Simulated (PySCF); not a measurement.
C4H10BO2, charge +1, singlet, geometry from GFN2-xTB (a state made from the parent by changing its charge); PBE/STO-3G in PySCF.

PySCF was given this input:
```python
from pyscf import gto, scf, dft

mol = gto.Mole()
mol.atom = '''
    C     3.08816352    0.52188697    0.40941186
    C     2.49696356   -0.74970514   -0.16352608
    O     1.08456155   -0.63337810   -0.34427484
    B    -0.01691134   -0.08560549   -0.34755092
    O    -1.12552942    0.42599798   -0.49767055
    C    -2.51771601    0.64465589   -0.26296482
    C    -3.02515910   -0.20295747    0.88541441
    H     2.91638472    1.36473831   -0.25548397
    H     2.66344998    0.74489984    1.38502704
    H     4.16006899    0.38716791    0.52409368
    H     2.65161723   -1.60183455    0.50511035
    H     2.91492336   -0.97873443   -1.14839874
    H    -2.62968405    1.71286070   -0.05435373
    H    -3.02913989    0.40056828   -1.19890596
    H    -2.89600898   -1.26159596    0.67423300
    H    -2.50799471    0.04201753    1.80978964
    H    -4.08482880   -0.00630072    1.02219428
'''
mol.basis = 'sto-3g'
mol.charge = 1
mol.verbose = 4
mol.build()

mf = dft.RKS(mol)
mf.xc = 'pbe'
mf.kernel()
mf.analyze()
```

### Question
Predict the main parts of the log of this PySCF run.

### Answer

```
PySCF version 2.14.0

[INPUT] verbose = 4
[INPUT] num. atoms = 17
[INPUT] num. electrons = 54
[INPUT] charge = 1
[INPUT] spin (= nelec alpha-beta = 2S) = 0
[INPUT] symmetry False subgroup None
[INPUT] Mole.unit = angstrom
[INPUT] Symbol           X                Y                Z      unit          X                Y                Z       unit  Magmom
[...]
nuclear repulsion = 285.966496083571
number of shells = 31
number of NR pGTOs = 135
number of NR cGTOs = 45
basis = sto-3g
ecp = {}

******** <class 'pyscf.dft.rks.RKS'> ********
method = RKS
initial guess = minao
damping factor = 0
level_shift factor = 0
DIIS = <class 'pyscf.scf.diis.CDIIS'>
diis_start_cycle = 1
diis_space = 8
diis_damp = 0
SCF conv_tol = 1e-09
SCF conv_tol_grad = None
SCF max_cycles = 50
direct_scf = True
direct_scf_tol = 1e-13
XC library pyscf.dft.libxc version 7.1.2
    S. Lehtola, C. Steigemann, M. J. T. Oliveira, and M. A. L. Marques,  SoftwareX 7, 1–5 (2018)
XC functionals = pbe
    J. P. Perdew, K. Burke, and M. Ernzerhof,  Phys. Rev. Lett. 77, 3865 (1996)
    J. P. Perdew, K. Burke, and M. Ernzerhof,  Phys. Rev. Lett. 78, 1396 (1997)
    J. P. Perdew, K. Burke, and M. Ernzerhof,  Phys. Rev. Lett. 77, 3865 (1996)
    J. P. Perdew, K. Burke, and M. Ernzerhof,  Phys. Rev. Lett. 78, 1396 (1997)
radial grids:
    Treutler-Ahlrichs [JCP 102, 346 (1995); DOI:10.1063/1.469408] (M4) radial grids

becke partition: Becke, JCP 88, 2547 (1988); DOI:10.1063/1.454033
pruning grids: <function nwchem_prune>
grids dens level: 3
symmetrized grids: False
atomic radii adjust function: <function treutler_atomic_radii_adjust>
small_rho_cutoff = 0
Set gradient conv threshold to 3.16228e-05
Initial guess from minao.
tot grids = 196768
init E= -329.88268323554
[...]
cycle= 1 E= -328.813507844795  delta_E= 1.07  |g|= 0.624  |ddm|= 5.16
[...]
cycle= 2 E= -328.601681032574  delta_E= 0.212  |g|= 1.09  |ddm|= 1.84
[...]
cycle= 3 E= -328.931360222199  delta_E= -0.33  |g|= 0.0829  |ddm|= 1.16
[...]
cycle= 4 E= -328.933403199508  delta_E= -0.00204  |g|= 0.0149  |ddm|= 0.121
[...]
cycle= 5 E= -328.933467843243  delta_E= -6.46e-05  |g|= 0.00162  |ddm|= 0.0193
[...]
cycle= 6 E= -328.933468651705  delta_E= -8.08e-07  |g|= 0.000393  |ddm|= 0.00252
[...]
cycle= 7 E= -328.933468702523  delta_E= -5.08e-08  |g|= 0.000107  |ddm|= 0.000588
[...]
cycle= 8 E= -328.933468704716  delta_E= -2.19e-09  |g|= 6.93e-05  |ddm|= 0.000179
[...]
cycle= 9 E= -328.933468705922  delta_E= -1.21e-09  |g|= 2.24e-05  |ddm|= 9.58e-05
[...]
cycle= 10 E= -328.933468706067  delta_E= -1.44e-10  |g|= 1.16e-06  |ddm|= 2.78e-05
[...]
Extra cycle  E= -328.933468706068  delta_E= -1.02e-12  |g|= 1.45e-06  |ddm|= 3.94e-06
converged SCF energy = -328.933468706068
**** SCF Summaries ****
Total Energy =                        -328.933468706067913
Nuclear Repulsion Energy =             285.966496083571485
One-electron Energy =                -1002.855960249300097
Two-electron Energy =                  387.955995459660755
Two-electron Coulomb Energy =          433.886126430810009
DFT Exchange-Correlation Energy =      -45.930130971149268
HOMO-LUMO gap [eV] =                     8.067267387325915
**** MO energy ****
[...]
 ** Mulliken pop on meta-lowdin orthogonal AOs  **
 ** Mulliken pop  **
 ** Mulliken atomic charges  **
charge of    0C =     -0.15859
charge of    1C =      0.05380
charge of    2O =      0.06287
charge of    3B =      0.20011
charge of    4O =      0.06287
charge of    5C =      0.05380
charge of    6C =     -0.15859
charge of    7H =      0.07545
charge of    8H =      0.07510
charge of    9H =      0.09656
charge of   10H =      0.09714
charge of   11H =      0.09761
charge of   12H =      0.09714
charge of   13H =      0.09761
charge of   14H =      0.07545
charge of   15H =      0.07510
charge of   16H =      0.09656

WARN: System has nonzero charge 1; the dipole moment is origin-dependent.
Location of origin: [0. 0. 0.]

Dipole moment(X, Y, Z, Debye): -0.01954, -0.09876, -0.40099
```
